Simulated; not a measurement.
Reaction (ligand exchange at a B–C bond): `CB1C=N1` + NH₃ → `NB1C=N1` + CH₄

Calculated with an electronic-structure code (gas phase, PBE0-D4/def2-TZVP geometries, no zero-point term in ΔE). CCSD(T)/CBS adds triple-zeta CCSD(T) − MP2 to the extrapolated MP2 energy (def2 sets, frozen cores). This one scheme is used for every species. Each species was taken in one conformer, which may not be the lowest.

`CB1C=N1`:

Cartesian coordinates in Å:
```
C 0.795 0.767 0.547
B -0.267 -0.115 -0.141
C -0.967 -1.273 -0.653
N -1.485 -0.105 -0.902
H 1.296 0.262 1.374
H 0.378 1.713 0.899
H 1.568 1.014 -0.191
H -1.319 -2.263 -0.933
```

NH₃:

Z-matrix (Å, degrees):
```
N
H 1 1.013
H 1 1.013 2 107.1
H 1 1.013 2 107.1 3 -114.5
```

`NB1C=N1`:

Z-matrix (Å, degrees):
```
N
B 1 1.383
H 1 1.005 2 122.3
H 1 1.004 2 123.2 3 -180.0
C 2 1.451 1 162.1 3 -180.0
N 2 1.446 1 144.7 3 -0.0
H 5 1.087 2 166.8 1 -0.0
```

CH₄:

Cartesian coordinates in Å:
```
C 0.000 0.000 0.000
H -0.778 -0.711 -0.277
H -0.320 1.008 -0.261
H 0.918 -0.240 -0.536
H 0.180 -0.058 1.073
```

```json
{"species": "`CB1C=N1`", "MP2/def2-SVP energy (Eh)": "-157.55219"}
{"species": "NH₃", "MP2/def2-SVP energy (Eh)": "-56.33509"}
{"species": "`NB1C=N1`", "MP2/def2-SVP energy (Eh)": "-173.59678"}
{"species": "CH₄", "MP2/def2-SVP energy (Eh)": "-40.33046"}
```

Task: Work out ΔE.

Result: ΔE = (-173.59678) + (-40.33046) − (-157.55219) − (-56.33509) = -0.03996 Eh = -104.9 kJ/mol. CCSD(T)/CBS gives -85.9 kJ/mol.

Largest T1 diagnostic among the species: 0.012.

Leaving LDA and LC-ωPBE aside and taking each functional with its dispersion term where it has one, the values, not all of them listed here, spread over 7.1 kJ/mol, from BLYP-D4 to ωB97X-V. LDA lies −7.3 kJ/mol from PBE without D4. At CCSD(T), def2-SVP lies −18.6 kJ/mol from the extrapolated value and def2-TZVPP −1.5 kJ/mol.

Wall times of runs on species here (4 to 8 atoms): CCSD(T)/def2-SVP single point (4 runs), 0.2 to 1.4 s each; BLYP-D4/def2-TZVPP single point (4 runs), 0.25 to 1.5 s each; LC-wPBE/def2-TZVPP single point (3 runs), 0.75 to 1.7 s each; wB97X-V/def2-TZVPP single point (4 runs), 0.75 to 5.5 s each; CCSD(T)/def2-TZVPP single point (4 runs), 0.55 to 26 s each; PBE0-D4/def2-TZVP vibrational analysis (4 runs), 1.7 to 60 s each. They ran on 2 threads of various AMD EPYC and Arm Neoverse processors (where recorded). Some hosts were shared, so the times are rough. The program was a development build.
